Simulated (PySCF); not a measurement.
# Orbital picture of CmCl

M06 at R = 2.484 Å; Cm ANO-RCC-VDZP, Cl ANO-RCC-VDZP; spin-free X2C with a Gaussian nucleus (PySCF 2.14). State: octet, about 7.1 electrons in the 5f shell (Mulliken). Only the outer orbitals are listed, counted within each symmetry.

```tsv
spin	orbital	occ.	ε (eV)	on Cm (%)	main shells (%)
α	21σ	1	-9.44	27	72 Cl p, 11 Cm f
α	12π	1	-8.85	11	88 Cl p
α	12π	1	-8.85	11	88 Cl p
α	22σ	1	-5.42	99	83 Cm s, 13 Cm d
α	6δ	0	-1.96	100	100 Cm d
α	6δ	0	-1.96	100	100 Cm d
α	13π	0	-1.69	95	82 Cm d, 13 Cm p
β	20σ	1	-9.60	14	84 Cl p
β	11π	1	-8.96	7	92 Cl p
β	11π	1	-8.96	7	92 Cl p
β	21σ	1	-5.02	100	87 Cm s
β	22σ	0	-1.54	99	91 Cm f
β	2φ	0	-1.52	100	100 Cm f
β	2φ	0	-1.52	100	100 Cm f
```

Task: Which are the highest filled and the lowest empty level, where do they sit, and how wide is the gap?

Result: Highest filled β 21σ at -5.02 eV (in %: 87 Cm s); lowest empty α 6δ at -1.96 eV (in %: 100 Cm d); the gap at M06 is 3.06 eV.

```json
{
  "bond order (Mayer)": "1.08",
  "⟨S²⟩": "15.767",
  "charge on Cm (Mulliken, basis-dependent)": "0.37",
  "charge on Cm (Löwdin, basis-dependent)": "0.09",
  "dipole moment (positive dipole means Cm(−)Cl(+))": "-3.24 D"
}
```

Spin–orbit coupling is left out, which matters for elements this heavy, above all for dissociation energies. With d or f electrons several states lie close, and the lowest PBE0 determinant need not be the measured ground state.
